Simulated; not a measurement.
The aluminium ion Al+, configuration [Ne] 3s1.75 3d0.25 (fractional occupations, a model configuration). Calculated with a radial shooting solver on a logarithmic mesh with Libxc functionals: non-relativistic Kohn-Sham, PBE, spin-polarised, spherical densities, point nucleus; open shells are filled with parallel spins first.

Unscreened Slater integrals over Kohn-Sham orbitals (hartree). They are taken over the spin-up orbitals.

integral       value
F0(3d,3d)    0.18839
F2(3d,3d)   0.092278
F4(3d,3d)   0.058552
F0(3d,3s)    0.23877
G2(3d,3s)   0.073480
F0(3d,2p)    0.25604
F2(3d,2p)   0.015920
G1(3d,2p)  0.0052835
G3(3d,2p)  0.0029187
F0(3d,2s)    0.25608
G2(3d,2s)  0.0035368
F0(3s,3s)    0.38261
F0(3s,2p)    0.50808
G1(3s,2p)   0.033638
F0(3s,2s)    0.50599
G0(3s,2s)   0.026513
F0(2p,2p)     1.5303
F2(2p,2p)    0.69719
F0(2p,2s)     1.4791
G1(2p,2s)    0.88568
F0(2s,2s)     1.4476

Derived for the open shells (J is the average intra-shell exchange parameter used in DFT+U). 3d: Racah B = F2/49 - 5 F4/441 = 0.001219 hartree, C = 35 F4/441 = 0.004647 hartree, C/B = 3.81, F4/F2 = 0.635, J = (F2 + F4)/14 = 0.01077 hartree.

Timing: the calculation behind this needed 0.09 s on one thread (processor not recorded).
